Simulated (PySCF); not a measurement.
Geometry:
```csv
atom,x (Å),y (Å),z (Å)
C1,-1.658,1.078,0.218
C2,-0.771,-0.141,0.114
C3,-1.376,-1.254,-0.710
C4,0.779,0.055,0.090
C5,1.336,1.458,0.174
C6,1.618,-0.875,-0.756
C7,0.080,-0.503,1.278
F8,0.248,-1.797,1.599
F9,0.006,0.223,2.406
H10,-1.752,1.574,-0.762
H11,-1.288,1.815,0.941
H12,-2.668,0.782,0.540
H13,-1.444,-0.961,-1.769
H14,-2.397,-1.469,-0.357
H15,-0.806,-2.189,-0.647
H16,2.399,1.423,0.460
H17,1.271,1.960,-0.804
H18,0.820,2.078,0.915
H19,1.304,-1.922,-0.676
H20,1.574,-0.581,-1.817
H21,2.671,-0.824,-0.438
```

Computed data (PySCF): GIAO B97-2/pcSseg-1 shieldings, PBE0-D3(BJ)/def2-SVP geometry. One conformer, no solvent, non-relativistic, rapidly exchanging positions averaged.

Task: Predict the 2D correlation tables (HSQC, COSY, HMBC).

Result: 

HSQC (one-bond C–H):
```tsv
δH	δC
1.12 (H10/H11/H12/H13/H14/H15/H16/H17/H18/H19/H20/H21)	17.4 (C1/C3/C5/C6)
```

HMBC (two and three bonds, from the bond graph):
```tsv
δH	δC
1.12 (H10/H11/H12/H13/H14/H15/H16/H17/H18/H19/H20/H21)	117.6 (C7), 25.2 (C2/C4), 17.4 (C1/C3/C5/C6)
```

No COSY cross peaks are expected.

References, each an isolated molecule treated in the same way: TMS for ¹H, ¹³C.

Shifts are as computed. Against solution values, carbons near 30 ppm lie about +1 ppm off and those near 130 ppm about +2 ppm. Of 1211 compounds with measured shifts, 218 miss one by over three times the rms of a fit or turn the order of signals round; such compounds aren't used in these exercises.

Cost: the B97-2/pcSseg-1 NMR shielding run behind this (21 atoms in its input) took 44 s of wall time on one thread (processor not recorded).
